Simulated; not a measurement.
## Nudged elastic band run: AlCl₂FH

Input:

```yaml
crystal:
  periodic: [false, false, false]
  atoms:
    - { symbol: Al, position_ang: [-0.025962, 0.0, -0.15621] }
    - { symbol: F, position_ang: [-0.074148, 0.0, 1.490993] }
    - { symbol: H, position_ang: [1.342543, 0.0, -0.888502] }
    - { symbol: Cl, position_ang: [-1.856364, 0.0, -1.157963] }
    - { symbol: Cl, position_ang: [0.033732, 0.0, 4.496682] }
magnetization:
  spin_polarized: true
  initial_magnetization: 1
basis:
  gaussian: { orbitals: def2-SVP }
hamiltonian:
  xc: hf
neb:
  order_check: false
  images: 9
  f_tol: 0.03
  max_iterations: 60
  final_atoms:
    - { symbol: Al, position_ang: [-0.08450151, 0.0, -0.88157023] }
    - { symbol: F, position_ang: [0.36239479, 0.0, 3.41346695] }
    - { symbol: H, position_ang: [1.22335474, 0.0, -1.78314903] }
    - { symbol: Cl, position_ang: [-1.94311552, 0.0, -1.91331439] }
    - { symbol: Cl, position_ang: [-0.1383315, 0.0, 4.94956671] }
  initial_path:
    images:
      - { positions_ang: [[-0.025962, 0.0, -0.15621], [-0.074148, 0.0, 1.490993], [1.342543, 0.0, -0.888502], [-1.856364, 0.0, -1.157963], [0.033732, 0.0, 4.496682]] }
      - { positions_ang: [[-0.02057582, 0.0, -0.12493818], [-0.05962117, 0.0, 1.58082391], [1.3446276, 0.0, -0.86642585], [-1.87085172, 0.0, -1.14983469], [0.02622211, 0.0, 4.34537481]] }
      - { positions_ang: [[-0.01518964, 0.0, -0.09366635], [-0.04509434, 0.0, 1.67065481], [1.3467122, 0.0, -0.84434971], [-1.88533944, 0.0, -1.14170638], [0.01871222, 0.0, 4.19406762]] }
      - { positions_ang: [[-0.00980347, 0.0, -0.06239453], [-0.03056752, 0.0, 1.76048572], [1.3487968, 0.0, -0.82227356], [-1.89982715, 0.0, -1.13357807], [0.01120234, 0.0, 4.04276044]] }
      - { positions_ang: [[-0.00441729, 0.0, -0.0311227], [-0.01604069, 0.0, 1.85031663], [1.3508814, 0.0, -0.80019742], [-1.91431487, 0.0, -1.12544976], [0.00369245, 0.0, 3.89145325]] }
      - { positions_ang: [[0.00096889, 0.0, 0.00014912], [-0.00151386, 0.0, 1.94014754], [1.352966, 0.0, -0.77812127], [-1.92880259, 0.0, -1.11732145], [-0.00381744, 0.0, 3.74014606]] }
      - { positions_ang: [[-0.01612519, 0.0, -0.17619475], [0.07126787, 0.0, 2.23481142], [1.32704375, 0.0, -0.97912682], [-1.93166518, 0.0, -1.27652004], [-0.03072025, 0.0, 3.98203019]] }
      - { positions_ang: [[-0.03321927, 0.0, -0.35253862], [0.1440496, 0.0, 2.5294753], [1.3011215, 0.0, -1.18013238], [-1.93452776, 0.0, -1.43571863], [-0.05762306, 0.0, 4.22391432]] }
      - { positions_ang: [[-0.05031335, 0.0, -0.52888249], [0.21683133, 0.0, 2.82413918], [1.27519925, 0.0, -1.38113793], [-1.93739035, 0.0, -1.59491722], [-0.08452587, 0.0, 4.46579845]] }
      - { positions_ang: [[-0.06740743, 0.0, -0.70522636], [0.28961306, 0.0, 3.11880306], [1.24927699, 0.0, -1.58214348], [-1.94025294, 0.0, -1.7541158], [-0.11142869, 0.0, 4.70768258]] }
      - { positions_ang: [[-0.08450151, 0.0, -0.88157023], [0.36239479, 0.0, 3.41346695], [1.22335474, 0.0, -1.78314903], [-1.94311552, 0.0, -1.91331439], [-0.1383315, 0.0, 4.94956671]] }
```

Launched with:

```bash
$ dft run input.yaml --threads 1 --pin off --max-ram 2048MiB --backend cpu --events-out ev --progress --plain --runs-dir out
```

Output, in part (warnings, iteration lines, the closing report on the highest movable image, with atoms numbered from 0):

```
NEB end point (image 0): max|allowed force component| = 2.953e-3 eV/Å (the criterion of neb.relax_end_points is 1.000e-2)
NEB end point (image 10): max|allowed force component| = 2.298e-2 eV/Å (the criterion of neb.relax_end_points is 1.000e-2)
NEB iter   1: max|band force component| = 1.099e1 eV/Å  barrier→ = 5.3043 eV  barrier← = 0.2432 eV  Δτ_max = 0.2000 Å  (1655 SCF iters)
NEB iter   2: max|band force component| = 7.213e0 eV/Å  barrier→ = 5.2198 eV  barrier← = 0.1587 eV  Δτ_max = 0.2000 Å  (590 SCF iters)
NEB iter   3: max|band force component| = 4.863e0 eV/Å  barrier→ = 5.1967 eV  barrier← = 0.1356 eV  Δτ_max = 0.1990 Å  (623 SCF iters)
NEB iter   4: max|band force component| = 3.364e0 eV/Å  barrier→ = 5.1288 eV  barrier← = 0.0677 eV  Δτ_max = 0.1986 Å  (571 SCF iters)
NEB iter   5: max|band force component| = 2.353e0 eV/Å  barrier→ = 5.2574 eV  barrier← = 0.1962 eV  Δτ_max = 0.1999 Å  (576 SCF iters)
NEB iter   6: max|band force component| = 9.857e-1 eV/Å  barrier→ = 5.3057 eV  barrier← = 0.2446 eV  Δτ_max = 0.1996 Å  (643 SCF iters)
NEB iter   7: max|band force component| = 8.829e-1 eV/Å  barrier→ = 5.1688 eV  barrier← = 0.1076 eV  Δτ_max = 0.1030 Å  (634 SCF iters)
NEB iter   8: max|band force component| = 1.215e0 eV/Å  barrier→ = 5.1927 eV  barrier← = 0.1316 eV  Δτ_max = 0.0673 Å  (574 SCF iters)
NEB iter   9: max|band force component| = 9.907e-1 eV/Å  barrier→ = 5.2006 eV  barrier← = 0.1394 eV  Δτ_max = 0.2000 Å  (584 SCF iters)
NEB iter  10: max|band force component| = 8.890e-1 eV/Å  barrier→ = 5.2826 eV  barrier← = 0.2215 eV  CI = image 6  Δτ_max = 0.2000 Å  (622 SCF iters)
NEB iter  11: max|band force component| = 9.054e-1 eV/Å  barrier→ = 5.3305 eV  barrier← = 0.2694 eV  CI = image 6  Δτ_max = 0.2000 Å  (613 SCF iters)
NEB iter  12: max|band force component| = 1.026e0 eV/Å  barrier→ = 5.3039 eV  barrier← = 0.2428 eV  CI = image 6  Δτ_max = 0.1006 Å  (603 SCF iters)
NEB iter  13: max|band force component| = 9.920e-1 eV/Å  barrier→ = 5.2885 eV  barrier← = 0.2274 eV  CI = image 6  Δτ_max = 0.1011 Å  (597 SCF iters)
NEB iter  14: max|band force component| = 1.423e0 eV/Å  barrier→ = 5.2351 eV  barrier← = 0.1740 eV  CI = image 6  Δτ_max = 0.1007 Å  (616 SCF iters)
NEB iter  15: max|band force component| = 2.225e0 eV/Å  barrier→ = 5.1324 eV  barrier← = 0.0713 eV  CI = image 6  Δτ_max = 0.0502 Å  (585 SCF iters)
NEB iter  16: max|band force component| = 2.524e0 eV/Å  barrier→ = 5.1171 eV  barrier← = 0.0559 eV  CI = image 7  Δτ_max = 0.1016 Å  (577 SCF iters)
NEB iter  17: max|band force component| = 1.832e0 eV/Å  barrier→ = 5.1831 eV  barrier← = 0.1220 eV  CI = image 6  Δτ_max = 0.2000 Å  (616 SCF iters)
NEB iter  18: max|band force component| = 2.488e0 eV/Å  barrier→ = 5.1368 eV  barrier← = 0.0757 eV  CI = image 6  Δτ_max = 0.2000 Å  (605 SCF iters)
NEB iter  19: max|band force component| = 3.766e0 eV/Å  barrier→ = 5.1058 eV  barrier← = 0.0446 eV  CI = image 7  Δτ_max = 0.1955 Å  (602 SCF iters)
NEB iter  20: max|band force component| = 1.859e0 eV/Å  barrier→ = 5.2019 eV  barrier← = 0.1407 eV  CI = image 6  Δτ_max = 0.1962 Å  (610 SCF iters)
NEB iter  21: max|band force component| = 2.782e0 eV/Å  barrier→ = 5.1875 eV  barrier← = 0.1264 eV  CI = image 6  Δτ_max = 0.2000 Å  (613 SCF iters)
NEB iter  22: max|band force component| = 4.388e0 eV/Å  barrier→ = 5.0948 eV  barrier← = 0.0336 eV  CI = image 7  Δτ_max = 0.1947 Å  (592 SCF iters)
NEB iter  23: max|band force component| = 2.228e0 eV/Å  barrier→ = 5.1962 eV  barrier← = 0.1351 eV  CI = image 6  Δτ_max = 0.2000 Å  (616 SCF iters)
NEB iter  24: max|band force component| = 4.030e0 eV/Å  barrier→ = 5.1030 eV  barrier← = 0.0419 eV  CI = image 6  Δτ_max = 0.2000 Å  (633 SCF iters)
NEB iter  25: max|band force component| = 8.700e0 eV/Å  barrier→ = 5.1022 eV  barrier← = 0.0410 eV  CI = image 7  Δτ_max = 0.1983 Å  (576 SCF iters)
NEB iter  26: max|band force component| = 1.841e0 eV/Å  barrier→ = 5.2795 eV  barrier← = 0.2184 eV  CI = image 6  Δτ_max = 0.2000 Å  (585 SCF iters)
NEB iter  27: max|band force component| = 8.539e-1 eV/Å  barrier→ = 5.2960 eV  barrier← = 0.2348 eV  CI = image 6  Δτ_max = 0.0995 Å  (621 SCF iters)
NEB iter  28: max|band force component| = 2.875e-1 eV/Å  barrier→ = 5.3049 eV  barrier← = 0.2438 eV  CI = image 6  Δτ_max = 0.1638 Å  (531 SCF iters)
NEB iter  29: max|band force component| = 4.582e-1 eV/Å  barrier→ = 5.3103 eV  barrier← = 0.2491 eV  CI = image 6  Δτ_max = 0.0805 Å  (589 SCF iters)
NEB iter  30: max|band force component| = 4.335e-1 eV/Å  barrier→ = 5.2946 eV  barrier← = 0.2335 eV  CI = image 6  Δτ_max = 0.0577 Å  (542 SCF iters)
NEB iter  31: max|band force component| = 2.886e-1 eV/Å  barrier→ = 5.2914 eV  barrier← = 0.2302 eV  CI = image 6  Δτ_max = 0.0209 Å  (576 SCF iters)
NEB iter  32: max|band force component| = 2.116e-1 eV/Å  barrier→ = 5.2862 eV  barrier← = 0.2251 eV  CI = image 6  Δτ_max = 0.0568 Å  (582 SCF iters)
NEB iter  33: max|band force component| = 3.784e-1 eV/Å  barrier→ = 5.2834 eV  barrier← = 0.2222 eV  CI = image 6  Δτ_max = 0.0281 Å  (548 SCF iters)
NEB iter  34: max|band force component| = 3.549e-1 eV/Å  barrier→ = 5.2831 eV  barrier← = 0.2220 eV  CI = image 6  Δτ_max = 0.0181 Å  (544 SCF iters)
NEB iter  35: max|band force component| = 2.579e-1 eV/Å  barrier→ = 5.2838 eV  barrier← = 0.2226 eV  CI = image 6  Δτ_max = 0.0213 Å  (510 SCF iters)
NEB iter  36: max|band force component| = 1.996e-1 eV/Å  barrier→ = 5.2837 eV  barrier← = 0.2226 eV  CI = image 6  Δτ_max = 0.0281 Å  (528 SCF iters)
NEB iter  37: max|band force component| = 1.121e-1 eV/Å  barrier→ = 5.2833 eV  barrier← = 0.2222 eV  CI = image 6  Δτ_max = 0.0566 Å  (552 SCF iters)
NEB iter  38: max|band force component| = 3.346e-2 eV/Å  barrier→ = 5.2828 eV  barrier← = 0.2216 eV  CI = image 6  Δτ_max = 0.0989 Å  (542 SCF iters)
NEB iter  39: max|band force component| = 4.149e-2 eV/Å  barrier→ = 5.2826 eV  barrier← = 0.2214 eV  CI = image 6  Δτ_max = 0.0492 Å  (556 SCF iters)
NEB iter  40: max|band force component| = 1.957e-2 eV/Å  barrier→ = 5.2823 eV  barrier← = 0.2212 eV  CI = image 6  Δτ_max = 0.0000 Å  (1841 SCF iters)
Total energy: -34297.46303828 eV, -1260.4085190012 hartree
Atom 0 at    -0.346703     0.000000    -0.189529 Å, force     0.001645    -0.000000    -0.009662 eV/Å
Atom 1 at    -0.109215    -0.000001     2.366338 Å, force     0.000680    -0.000000    -0.008738 eV/Å
Atom 2 at     1.190354    -0.000000    -0.575599 Å, force    -0.003138     0.000000     0.011485 eV/Å
Atom 3 at    -1.721007     0.000000    -1.813625 Å, force     0.002624     0.000000     0.013946 eV/Å
Atom 4 at     0.406372     0.000001     3.997415 Å, force    -0.001810     0.000000    -0.007031 eV/Å
Dipole moment:     0.228521    -0.000000     0.585114 e Å
```

It converged. A structure lower than the last end lies on the path between it and the top, so the climb from that side starts below the end, which may itself be a saddle point or a shallow side well. Neighbouring images differ by up to 2.3 eV, so the band resolves the path poorly. A vibrational analysis at the climbing image gives 2 clearly imaginary modes (701i, 109i cm⁻¹): a point of higher order. A lower path may pass nearby, or the ends, which weren't checked, may share the extra mode.

Final band (atoms are numbered from 1 in the order of the input):

```csv
image,path coordinate (Å),energy (eV),Al1–F2 (Å),F2–Cl5 (Å)
0,0.00,0.00,1.65,3.01
1,0.32,0.00,1.65,3.02
2,0.65,0.00,1.65,3.02
3,0.97,0.10,1.66,2.71
4,1.30,0.85,1.80,2.41
5,1.62,3.11,2.18,2.09
6,1.95,5.28,2.57,1.71
7,2.80,5.07,3.31,1.62
8,3.65,5.05,3.97,1.62
9,4.50,5.06,4.15,1.62
10,5.35,5.06,4.32,1.62
```

Run time: 9.9 min on 1 thread of Arm Neoverse V1, on a shared host, peak memory 0.2 GiB.
